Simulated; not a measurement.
A set of 12 reactions (atomization), with CCSD(T)/CBS values in kJ/mol:

```csv
reaction,ΔE
`C[CH](C)[In]([CH](C)C)[CH](C)C` → 9 C• + 21 H• + In•,11842.2
`[CH3][Ga][SH]`• → C• + Ga• + 4 H• + S•,2143.0
`[OH][AlH][S]BF` → Al• + B• + F• + 3 H• + O• + S•,3002.0
`C[SiH]1[AlH][GeH2]1` → Al• + C• + Ge• + 7 H• + Si•,3251.0
`[CH3][Al]([SiH3])[BH]O` → Al• + B• + C• + 8 H• + O• + Si•,4364.9
`F[Si](F)(F)O[Si](Cl)(Cl)Cl` → 3 Cl• + 3 F• + O• + 2 Si•,3952.3
`[AlH2][Cl]` → Al• + Cl• + 2 H•,1043.4
`C[SiH]O`• → C• + 5 H• + O• + Si•,2808.9
`NC[SiH2]F` → C• + F• + 6 H• + N• + Si•,3555.6
`[CH3][AlH][SiH2][SnH3]` → Al• + C• + 9 H• + Si• + Sn•,3731.6
`OC(F)S[SiH3]` → C• + F• + 5 H• + O• + S• + Si•,3405.3
`OC(O)=[CH][SnH3]` → 2 C• + 6 H• + 2 O• + Sn•,3873.0
```

Calculated with an electronic-structure code (gas phase, PBE0-D4/def2-TZVP geometries, no zero-point term in ΔE). CCSD(T)/CBS is the MP2 limit (def2-TZVPP, def2-QZVPP) plus CCSD(T) − MP2 in def2-TZVPP, frozen cores. Small cases extrapolate CCSD(T) itself. DFT in def2-TZVPP. B3LYP here is the variant with VWN-RPA as its local correlation; programs differ in this. Open shells (•) are unrestricted, without spin–orbit coupling. Spin–orbit coupling would lower the free atoms: a little for Al, B, C, Cl, F, O, S, Si; clearly for Ga, Ge; strongly for In, Sn. Elements past krypton have def2 core potentials. For Ga, Ge, In, Sn outer-core shells are correlated without core-valence functions, so the limit isn't a true one: a few kJ/mol of doubt a bond, and 10 to 20 or more in all where bonds break to atoms. Scalar relativity is left out up to krypton. One conformer a species, not always the lowest. Close contacts that the SMILES don't draw, and that count in the energies: F···Al 2.04 Å in `[OH][AlH][S]BF`.

Problem. Give the mean, mean absolute and largest difference (level minus CCSD(T)/CBS, kJ/mol) for: PBE-D4, r2SCAN-D4, B3LYP-D4, ωB97X-V, ωB97M-V, r2SCAN, PBE0, B3LYP, SCS-MP2/def2-TZVPP, CCSD(T)/def2-TZVPP, MP2/def2-QZVPP, HF/CBS(def2), MP2/CBS(def2), CCSD/CBS(def2). (An estimate is asked.)

Solution. The calculation gave: 
```csv
level,mean,mean absolute,largest
PBE-D4,33.5,47.2,168.0
r2SCAN-D4,4.7,12.5,25.4
B3LYP-D4,-26.2,26.2,-101.6
ωB97X-V,4.8,8.7,-20.2
ωB97M-V,-2.0,9.6,-23.5
r2SCAN,-1.5,13.9,-25.4
PBE0,-40.8,40.8,-107.9
B3LYP,-66.0,66.0,-168.9
SCS-MP2/def2-TZVPP,-69.5,69.5,-186.8
CCSD(T)/def2-TZVPP,-100.8,100.8,-242.3
MP2/def2-QZVPP,8.8,37.2,167.7
HF/CBS(def2),-1028.0,1028.0,-2927.7
MP2/CBS(def2),49.7,61.5,224.3
CCSD/CBS(def2),-54.6,54.6,-143.7
```

The largest T1 diagnostic in the set is 0.018, for Al• (customary mark 0.045).

CCSD(T)/CBS is a level of theory with its own doubt, and the functionals carry their triple-zeta basis error, so these figures describe this set and don't rank the functionals.

Wall times of runs on species here (4 to 31 atoms): PBE-D4/def2-TZVPP single point (12 runs), 0.5 to 5.5 s each on 2 to 11 threads, plus one NVIDIA H100 GPU for 2 of the runs; B3LYP-D4/def2-TZVPP single point (12 runs), 0.65 to 10 s each on 2 to 11 threads, plus one NVIDIA H100 GPU for 2 of the runs; wB97M-V/def2-TZVPP single point (12 runs), 1.8 to 18 s each on 2 to 11 threads, plus one NVIDIA H100 GPU for 2 of the runs; PBE0-D4/def2-TZVP vibrational analysis (8 runs), 2.9 s to 4.4 min each on 2 to 4 threads, plus one NVIDIA H100 GPU for one of the runs. They ran on various AMD EPYC, Arm Neoverse and Intel Xeon processors (where recorded). Some hosts and some GPUs were shared, so the times are rough. The program was a development build.
